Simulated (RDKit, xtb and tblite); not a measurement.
Torsional profile of C₈H₆S₃, SMILES c1csc(Sc2ccsc2)c1. Scanned: dihedral S3–C4–S5–C6 and dihedral C4–S5–C6–C7; all other coordinates were relaxed at GFN2-xTB. Points at φ and −φ are mirror images. Heavy atoms are numbered in the order of the SMILES c1csc(Sc2ccsc2)c1, hydrogens after them in the order of the atoms that carry them; the mirror image has the same energies with the sign of each dihedral reversed.

Methods: GFN2-xTB (xtb and tblite); MMFF94 // GFN2-xTB (RDKit); UFF // GFN2-xTB (RDKit).

Energies in kcal/mol at chosen points (x: dihedral S3–C4–S5–C6 (°); y: dihedral C4–S5–C6–C7 (°)), relative to x = -90, y = -90:

```csv
method,"(0, 60)","(150, -90)","(-90, 0)","(120, 120)","(-60, 180)","(-30, 180)","(-90, 60)"
GFN2-xTB,-1.8,-0.8,-1.2,-0.8,-1.8,-0.7,-0.6
MMFF94,4.9,0.4,1.2,-0.5,3.5,9.4,0.4
UFF,16.0,9.1,12.1,5.3,18.2,30.7,3.0
```
